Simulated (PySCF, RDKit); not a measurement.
Isomers of H5NSi2. Gas-phase values, no solvent. Strings in code marks are SMILES.

Quantity: electronic energy of isomers of H5NSi2 relative to `[SiH2]=N[SiH3]`, in kJ/mol. Force-field values (RDKit) are differences of steric energies, which aren't made for comparing isomers with other bonds.

Level 1: PBE-D3(BJ)/def2-TZVP // PBE0-D3(BJ)/def2-TZVP (PySCF)
Level 2: B3LYP/3-21G // PBE0-D3(BJ)/def2-TZVP (PySCF)
Level 3: frozen-core MP2/6-31G* // PBE0-D3(BJ)/def2-TZVP (PySCF)
Level 4: UFF, relaxed from the DFT geometry (RDKit)

```json
[
 {"species": "`[H]/N=[SiH]\\[SiH3]`", "level 2": "49.5", "level 3": "75.6", "level 4": "5.14"},
 {"species": "`N[SiH]=[SiH2]`", "level 2": "-28.08", "level 3": "68.5", "level 4": "0.72"}
]
```

### Question
What does level 1 give for each?

### Answer

- `[H]/N=[SiH]\[SiH3]`: 48.0
- `N[SiH]=[SiH2]`: 14.62
